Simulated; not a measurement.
`[F][In]([Cl])[Cl]` + `O=C/C=C\O` → `[F][In-]1([Cl])[O]C=CC=[O+]1` + HCl at 500 K and 1 bar (ligand exchange at the In–Cl bond).

Calculated with an electronic-structure code (gas phase, PBE0-D4/def2-TZVP geometries, no zero-point term in ΔE). CCSD(T)/CBS adds triple-zeta CCSD(T) − MP2 to the extrapolated MP2 energy (def2 sets, frozen cores). This one scheme is used for every species. def2 core potentials past Kr. For In outer-core shells are correlated without core-valence functions, which leaves a few kJ/mol of doubt a bond. One conformer a species, not always the lowest.

| species | CCSD(T)/CBS energy (Eh) | H − E (kJ/mol) | S (J/(mol·K)) |
| --- | --- | --- | --- |
| `[F][In]([Cl])[Cl]` | -1209.28900 | 43.5 | 379.5 |
| `O=C/C=C\O` | -266.88308 | 210.8 | 335.2 |
| `[F][In-]1([Cl])[O]C=CC=[O+]1` | -1015.80509 | 217.6 | 496.7 |
| HCl | -460.38127 | 32.5 | 201.9 |

H − E and S are ideal-gas, rigid-rotor, harmonic terms from PBE0-D4/def2-TZVP, for one conformer and one mirror image of each species. 1 Eh = 2625.50 kJ/mol, R = 8.31446 J/(mol·K).

Q: By hand: ΔE, ΔH, ΔS and ΔG.

A: ΔE = (-1015.80509) + (-460.38127) − (-1209.28900) − (-266.88308) = -0.01428 Eh = -37.5 kJ/mol. Δ(H − E) = 217.6 + 32.5 − 43.5 − 210.8 = -4.2, so ΔH = -41.7 kJ/mol. ΔS = 496.7 + 201.9 − 379.5 − 335.2 = -16.1 J/(mol·K). ΔG = -41.7 − 500 × (-16.1)/1000 = -33.7 kJ/mol.

Q: By hand: the equilibrium constant, and the temperature at which ΔG would vanish if ΔH and ΔS stayed fixed.

A: log₁₀ K = −ΔG/(RT ln 10) = 3.5. ΔG = 0 at ΔH/ΔS = 2590 K, far beyond where these terms or the molecules hold.

ΔH outweighs TΔS. A doubt of 5 kJ/mol in ΔE shifts log₁₀ K by 0.5 here. Other conformers and mirror images would add mixing entropy, several J/(mol·K) or more a flexible species. Modes under 60 cm⁻¹, often nearly free rotors, make the harmonic entropy too high. These are equilibria of isolated gas molecules and say nothing of rates. Largest T1 diagnostic: 0.018 (customary marks: 0.02 for closed shells, 0.045 for open ones).

Wall-clock times of runs on species here (2 to 11 atoms): PBE0-D4/def2-TZVP relaxation (4 runs), 0.65 to 47 s each on 2 threads, plus one NVIDIA H100 GPU for one of the runs; PBE0-D4/def2-TZVP vibrational analysis (4 runs), 1.5 s to 2.3 min each on 2 threads, plus one NVIDIA H100 GPU for one of the runs. The processor was AMD EPYC 7R13 (where recorded). Some hosts and some GPUs were shared, so the times are rough. The program was a development build.
